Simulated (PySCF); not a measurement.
**Structure elucidation problem**

Molecular formula: C$_{6}$H$_{9}$PSi. Simulated spectra:

$^{1}$H NMR (500 MHz, computed): δ 9.09 (m, 1H), 8.31 (m, 1H), 8.18 (m, 1H), 4.63 (s, 3H), 2.93 (m, 3H).

$^{13}$C{$^{1}$H} NMR (computed): δ 178.9 (C), 164.4 (CH), 145.9 (CH), 142.0 (CH), 136.7 (C), 27.9 (CH3).

Calculated, not measured (PySCF 2.14): NMR shieldings at PBE0/pcSseg-1/GIAO, geometry: GFN2-xTB. One computed conformer, averaged over atoms made equivalent by symmetry, fast rotation or ring inversion, isolated molecule, no relativistic terms.

δ = σ(ref) − σ, references computed at the same level: $^{1}$H, $^{13}$C vs TMS.

**Question.** Which of these isomers gave the spectra?
A. Cc1cccc([SiH3])p1
B. [SiH3]Pc1ccccc1
C. Cc1cc([SiH3])ccp1
D. Cc1cpcc([SiH3])c1

**Answer.** C. 

6 carbon signals for 6 carbons: no two carbons are equivalent. Carbon types of the structure: 2 × C, 3 × CH, 1 × CH3, leaving 3 H on heteroatoms. δC 178.9, 136.7: substituted aromatic carbon. δC 164.4, 145.9, 142.0: aromatic CH. δC 27.9: methyl carbon on an aromatic ring; a saturated carbon with 1 carbon neighbour and no heteroatom attached. δH 9.09, 8.31, 8.18: hydrogen on an aromatic CH; ring-current deshielding. δH 2.93: hydrogen on a methyl carbon on an aromatic ring; benzylic-type position, deshielded by the ring.

The others: Cc1cccc([SiH3])p1 has carbons computed at 181.7, 171.4, 143.1, 139.3, 133.2, 27.7; [SiH3]Pc1ccccc1 would give 4 carbon signals, not 6; Cc1cpcc([SiH3])c1 has carbons computed at 170.0, 165.5, 146.0, 141.7, 141.5, 28.6.

Splittings by $^{31}$P in the carbon and heteronuclear signals aren't shown, as no couplings were computed. Shifts are as computed. Against solution values, carbons near 30 ppm lie about +3 ppm off and those near 130 ppm about +5 ppm. Of 1211 compounds with measured shifts, 218 miss one by over three times the rms of a fit or turn the order of signals round; such compounds aren't used in these exercises. Multiplicities follow the n + 1 count of equivalent neighbours, as no J values were calculated; m marks all less simple cases, F and P coupling included.

Timing: 4 timed runs behind this (PBE0/pcSseg-1 NMR shielding; inputs of 17 atoms) took 26 to 94 s of wall time each, on one thread of Arm Neoverse V1 or Arm Neoverse V2 (where recorded). Some hosts were shared, so the times are rough.
